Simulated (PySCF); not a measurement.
Input for PySCF:
```python
from pyscf import gto, scf, solvent

mol = gto.Mole()
mol.atom = '''
    B    -0.21500876    0.17235440   -0.17656584
    Cl    1.34322240   -0.19892530   -0.84011027
    Cl   -0.64162874   -0.36348322    1.41626109
    N    -1.12546632    0.90219152   -0.92423631
    H    -2.04242288    1.14585877   -0.58951495
    H    -0.93136134    1.23797347   -1.85256556
'''
mol.basis = '6-31g'
mol.verbose = 4
mol.build()

mf = scf.RHF(mol)
mf = mf.PCM()
mf.with_solvent.method = 'IEF-PCM'
mf.with_solvent.eps = 19.264
mf.with_solvent.lebedev_order = 11
mf.kernel()
```

Question: Give the nuclear repulsion energy at the level HF/6-31G, IEF-PCM(2-propanol) (PySCF).

Answer: 184.0030 Eh

Question: Estimate the HOMO energy that HF/6-31G, IEF-PCM(2-propanol) returns for this input.

Answer: -11.74 eV

Question: Give the Mulliken (on the basis functions themselves) charges in atom order at the level HF/6-31G, IEF-PCM(2-propanol).

Answer: B1 0.47, Cl2 -0.17, Cl3 -0.17, N4 -0.96, H5 0.41, H6 0.41

Question: What HOMO-LUMO gap does HF/6-31G, IEF-PCM(2-propanol) give?

Answer: 16.12 eV

Question: Estimate the total energy that HF/6-31G, IEF-PCM(2-propanol) returns for this input.

Answer: -999.3314 Eh
